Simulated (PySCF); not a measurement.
A GIAO shielding run with PySCF 2.14 (density fitting, non-relativistic, gas phase) on `Cl[Si](Cl)(Cl)c1ccccc1`, C$_{6}$H$_{5}$Cl$_{3}$Si:

```
{"job": {"kind": "nmr", "xc": "PBE0", "basis": "pcSseg-1"}, "charge": 0, "multiplicity": 1}
Cl     4.571125    -1.400078     0.638023
Si     3.852287     0.454422     0.133458
Cl     4.555304     0.909508    -1.739630
Cl     4.603393     1.808627     1.478445
C      2.003571     0.490449     0.151894
C      1.308007     0.985135     1.263561
C     -0.084699     0.974304     1.283089
C     -0.793242     0.471574     0.192817
C     -0.110372    -0.018275    -0.920534
C      1.281514    -0.007215    -0.943448
H      1.859661     1.388834     2.116253
H     -0.618745     1.364293     2.152505
H     -1.885704     0.465461     0.208304
H     -0.665457    -0.405897    -1.777790
H      1.810122    -0.379837    -1.825046
```

Hardware: 1 thread of an Arm Neoverse V1, shared host. The job also computes population analyses, field gradients, ring-centre shieldings.

Problem. How large is the calculation?

Solution. 106 electrons, 223 basis functions and 1248 auxiliary functions.

Problem. How long does it take?

Solution. 45 s of wall time, with 14 SCF cycles and 5 response iterations. Times on a shared host scatter by some tens of per cent.

Problem. And these other runs on the same molecule and hardware: GIAO shielding at B3LYP/pcSseg-1?

Solution. B3LYP/pcSseg-1: 223 functions, 42 s.
